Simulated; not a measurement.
Values are calculated unless marked as measured or tabulated.
Mc, 115 electrons, occupied as [Rn] 5f14 6d10 7s2 7p3 (a chosen configuration; the ground configuration is not known). Level of theory: scalar-relativistic Kohn-Sham, r2SCAN, spin-polarised, spherical densities, finite nucleus; open shells are filled with parallel spins first (spin-orbit coupling, left out, can overturn this in heavy ions); meta-GGA in the generalised Kohn-Sham scheme; Fermi nuclear charge, rms radius 6.1 fm (estimated from 0.836 A^(1/3) + 0.57 fm) (a radial shooting solver on a logarithmic mesh with Libxc functionals).

Local quantities along the radius. ELF = 1/(1 + alpha^2) is the electron localisation function; alpha = (tau - tau_W)/tau_unif compares the Pauli kinetic energy density with that of the uniform gas (summed over spins); -r V(r) is the screened charge that the Kohn-Sham potential of spin up presents (atomic units); r v_xc is r times the local exchange-correlation potential of spin up (hartree bohr, multiplicative part alone); 4 pi r^2 rho is in e/bohr. tau is taken from the large components.

r (bohr)     ELF    alpha  -r V(r)    r v_xc  4 pi r^2 rho
0.0009719  1.000  0.01706    114.1   -0.2506         78.74
0.001141   1.000  0.01996    114.0   -0.2718         90.56
0.001338   0.999  0.02365    113.8   -0.2950         103.3
0.001571   0.999  0.02846    113.5   -0.3201         116.8
0.001843   0.999  0.03483    113.3   -0.3470         130.7
0.002163   0.998  0.04346    113.0   -0.3758         144.4
0.002538   0.997  0.05544    112.6   -0.4062         157.5
0.002979   0.995  0.07251    112.2   -0.4383         169.0
0.003496   0.991  0.09750    111.8   -0.4720         178.1
0.004102   0.982   0.1351    111.2   -0.5078         184.0
0.004814   0.964   0.1931    110.6   -0.5462         185.9
0.005649   0.925   0.2841    110.0   -0.5850         183.5
0.00663    0.846   0.4270    109.2   -0.6117         177.3
0.00778    0.707   0.6432    108.2   -0.5960         168.4
0.00913    0.533   0.9362    107.1   -0.5401         159.3
0.01071    0.393    1.244    105.9   -0.5368         153.2
0.01257    0.334    1.414    104.6   -0.6046         153.5
0.01475    0.363    1.326    103.1   -0.6834         162.9
0.01731    0.471    1.061    101.4   -0.7440         181.6
0.02032    0.612   0.7964    99.57   -0.8712         206.1
0.02384    0.718   0.6269    97.47   -0.9651         229.4
0.02798    0.758   0.5651    95.10    -1.029         242.8
0.03284    0.725   0.6163    92.48    -1.068         240.1
0.03853    0.603   0.8109    89.57    -1.058         222.7
0.04522    0.432    1.146    86.35    -1.008         201.4
0.05307    0.347    1.373    82.84   -0.9642         191.8
0.06227    0.416    1.185    79.23    -1.142         203.3
0.07367    0.588   0.8366    75.17    -1.381         229.3
0.08645    0.689   0.6718    70.97    -1.518         243.8
0.1014     0.657   0.7218    66.46    -1.528         229.8
0.119      0.486    1.028    61.67    -1.402         194.8
0.1397     0.343    1.383    56.70    -1.248         168.9
0.1639     0.423    1.168    51.98    -1.523         172.5
0.1924     0.621   0.7813    47.17    -1.793         189.5
0.2258     0.702   0.6523    42.34    -1.902         184.2
0.2649     0.610   0.7989    37.49    -1.731         145.4
0.3109     0.372    1.300    32.79    -1.453         100.5
0.3649     0.305    1.509    28.32    -1.292         79.71
0.4282     0.516   0.9679    24.53    -1.726         81.17
0.5025     0.650   0.7338    20.69    -1.886         81.42
0.5897     0.606   0.8062    17.02    -1.799         68.86
0.692      0.489    1.023    13.79    -1.644         50.95
0.812      0.430    1.150    11.08    -1.569         37.10
0.9529     0.483    1.034    8.819    -1.551         28.56
1.118      0.555   0.8946    6.907    -1.517         22.31
1.312      0.565   0.8781    5.325    -1.446         16.62
1.54       0.524   0.9526    4.056    -1.345         11.61
1.807      0.480    1.042    3.116    -1.279         7.699
2.121      0.467    1.068    2.456    -1.255         4.952
2.489      0.505   0.9892    1.967    -1.219         3.141
2.921      0.576   0.8573    1.591    -1.154         1.977
3.427      0.627   0.7707    1.289    -1.056         1.211
4.022      0.613   0.7941    1.020   -0.9091        0.6920
4.72       0.512   0.9761   0.8000   -0.7543        0.3492
5.539      0.325    1.442   0.5059   -0.4901        0.1480
6.5        0.131    2.572   0.1270   -0.1226       0.05040
7.628      0.032    5.491   0.2135   -0.2125       0.01339
8.951      0.005    14.26   0.1495   -0.1493      0.002694
10.5       0.000    45.79  0.07720  -0.07718     0.0003973

On this mesh the ELF has minima near r = 0.013, 0.053, 0.14, 0.36, 0.81, 2.1 bohr, which separate the shells, and maxima near 0.028 (0.76), 0.086 (0.69), 0.23 (0.70), 0.50 (0.65), 1.3 (0.56), 3.4 (0.63).

Cost: the calculation behind this took 0.45 s of wall time on one thread (processor not recorded).
